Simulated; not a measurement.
Reactions of FGeH₄NO (`[NH2][GeH]([OH])[F]`).

Computed with an electronic-structure code on PBE0-D4/def2-TZVP structures; ΔE is electronic, products minus reactants. CCSD(T)/CBS is the MP2 limit (def2-TZVPP, def2-QZVPP) plus CCSD(T) − MP2 in def2-TZVPP, frozen cores. This one scheme is used for every species, atoms too. DFT in def2-TZVPP. B3LYP here is the variant with VWN-RPA as its local correlation; programs differ in this. Open shells (•) are unrestricted, without spin–orbit coupling. Spin–orbit coupling would lower the free atoms: a little for F, O; clearly for Ge. Bonds to Ge are less sure, by a few kJ/mol each and by 10 to 20 or more in all where they break to atoms, as the def2 sets lack core-valence functions. Scalar relativity is left out up to krypton. One conformer a species, not always the lowest.

```json
{"reaction": "`[NH2][GeH]([OH])[F]` → `[F][GeH]` + `NO`", "B3LYP-D4 (kJ/mol)": "388"}
{"reaction": "`[NH2][GeH]([OH])[F]` → F• + Ge• + 4 H• + N• + O•", "B3LYP-D4 (kJ/mol)": "2717"}
{"reaction": "`[NH2][GeH]([OH])[F]` → `[NH2][GeH]` + `OF`", "B3LYP-D4 (kJ/mol)": "595"}
{"reaction": "`[NH2][GeH]([OH])[F]` + H₂ → `[NH2][GeH2][F]` + H₂O", "B3LYP-D4 (kJ/mol)": "26"}
{"reaction": "`[NH2][GeH]([OH])[F]` + H₂O → `[OH][GeH]([OH])[F]` + NH₃", "B3LYP-D4 (kJ/mol)": "-25"}
{"reaction": "`[NH2][GeH]([OH])[F]` + CH₄ → `[CH3][GeH]([NH2])[F]` + H₂O", "B3LYP-D4 (kJ/mol)": "55"}
{"reaction": "`[NH2][GeH]([OH])[F]` + CH₄ → `[CH3][GeH]([NH2])[OH]` + H–F", "B3LYP-D4 (kJ/mol)": "103"}
{"reaction": "`[NH2][GeH]([OH])[F]` + H₂S → `[OH][GeH]([F])[SH]` + NH₃", "B3LYP-D4 (kJ/mol)": "-30"}
{"reaction": "`[NH2][GeH]([OH])[F]` + H₂ → `[OH][GeH2][F]` + NH₃", "B3LYP-D4 (kJ/mol)": "5"}
{"reaction": "`[NH2][GeH]([OH])[F]` + HCl → `[NH2][GeH]([F])[Cl]` + H₂O", "B3LYP-D4 (kJ/mol)": "-34"}
```

(1) Give the CCSD(T)/CBS values in the same order. (Best estimate.)

Largest T1 diagnostic: 0.015, for `[NH2][GeH]`.

Answers

(1) Computed: 423, 2754, 632, 25, -21, 48, 89, -27, 9, -34 kJ/mol.

Wall times of runs on species here (2 to 11 atoms): PBE0-D4/def2-TZVPP single point (19 runs), 0.05 to 7 s each on 2 to 4 threads; CCSD(T)/def2-TZVPP single point (19 runs), 0.1 s to 3.7 min each on 2 to 4 threads, plus one NVIDIA H100 GPU for 2 of the runs; PBE0-D4/def2-TZVP relaxation (19 runs), 0.15 s to 1.7 min each on 2 to 4 threads; MP2/def2-QZVPP single point (6 runs), 16 to 40 s each on 2 to 4 threads. They ran on various AMD EPYC, Arm Neoverse and Intel Xeon processors (where recorded). Some hosts and some GPUs were shared, and the program was a development build.
